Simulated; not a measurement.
Problem. Coulomb parameter of the 4f shell of the terbium ion Tb2+ in the model configuration [Xe] 4f8 6p1, as a second difference U = [E(n + 0.5) + E(n - 0.5) - 2 E(n)] / (0.5)^2 with all orbitals relaxed. "Bare": the charge of the atom changes with n. "Screened": the 6p shell takes up the change at fixed total charge, which measures U(4f,4f) + U(6p,6p) - 2 U(4f,6p). All-electron calculation, Dirac Kohn-Sham, PBE, spin-unpolarised, spherical densities, point nucleus; open shells are shared between the two j in proportion to 2j + 1. Program: a radial shooting solver on a logarithmic mesh with Libxc functionals. Estimate both.

Solution. U(bare) = 17.657 eV, U(screened by 6p) = 8.631 eV.

Run times: 5 timed runs behind this took 0.14 to 0.17 s of wall time each (median 0.16 s), on one thread (processor not recorded).
